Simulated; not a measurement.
Reactions of `C#C[CH](F)[SnH3]`.

Gas-phase electronic energies from the program, PBE0-D4/def2-TZVP geometries. CCSD(T)/CBS is the MP2 limit (def2-TZVPP, def2-QZVPP) plus CCSD(T) − MP2 in def2-TZVPP, frozen cores. Elements past krypton have def2 core potentials. For Ge, Se, Sn outer-core shells are correlated without core-valence functions, which leaves a few kJ/mol of doubt a bond. Scalar relativity is left out up to krypton. Each species was taken in one conformer, which may not be the lowest.

(1) Order these by ΔE at CCSD(T)/CBS, lowest first. (Estimate.)
A. `C#C[CH](F)[SnH3]` + `CS[SiH3]` → `[SiH3][S][SnH3]` + `C#CC(C)F`
B. `C#C[CH](F)[SnH3]` + `[AlH2][GeH3]` → `C#[C][AlH][GeH3]` + `F[CH2][SnH3]`
C. `C#C[CH](F)[SnH3]` + `COC` → `C[O][SnH3]` + `C#CC(C)F`
D. `C#C[CH](F)[SnH3]` + `CBCC` → `CC[BH][SnH3]` + `C#CC(C)F`
E. `C#C[CH](F)[SnH3]` + `[CH3][AlH][SiH2]C` → `[CH3][AlH][SiH2][SnH3]` + `C#CC(C)F`
F. `C#C[CH](F)[SnH3]` + `C[SiH2]C` → `C[SiH2][SnH3]` + `C#CC(C)F`
G. `C#C[CH](F)[SnH3]` + H₂Se → `C#C[SeH]` + `F[CH2][SnH3]`

Largest T1 diagnostic: 0.013, for `C#C[CH](F)[SnH3]`.

Results:

(1) A (-1.35 eV), C (-1.05 eV), B (-0.89 eV), E (-0.56 eV), F (-0.33 eV), D (+0.08 eV), G (+0.27 eV).

Wall times of runs on species here (3 to 13 atoms): PBE0-D4/def2-TZVPP single point (17 runs), 0.56 to 4.8 s each; PBE0-D4/def2-TZVP vibrational analysis (14 runs), 4.5 s to 3.4 min each. They ran on 2 to 4 threads of various AMD EPYC, Arm Neoverse and Intel Xeon processors (where recorded). Some hosts were shared with other jobs. The program was a development build.
